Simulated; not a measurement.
The gradient vanishes at this geometry of CHClSi.

```xyz
4

C      0.7434    -0.0067     0.1467
Cl     2.3519    -0.0211     0.4640
Si    -0.8287     0.0073    -0.1637
H     -2.2667     0.0204    -0.4471
```
Charge 0, spin multiplicity 1.

### Question
Minimum or saddle, according to PBE/def2-TZVP, restricted?

### Answer
Saddle of order 2, 517i, 517i cm⁻¹. Vibrational wavenumbers (cm⁻¹): 517i, 517i, 305, 305, 576, 1451 (the lowest ones). The lowest imaginary mode moves mainly H4. Stepping along it and relaxing lowers the energy by 68.5 kJ/mol: the bonds are kept (that point against this one: C–Si 1.69 against 1.60 Å; H–Si 1.52 against 1.47 Å; sorted bond angles differing by up to 86°), and the point group is then Cs (minimum). Another start of this set ends 102.7 kJ/mol lower than the final point (bonds 1 Cl–Si, 1 C–Cl, 1 C–H, 1 C–Si; Cs).
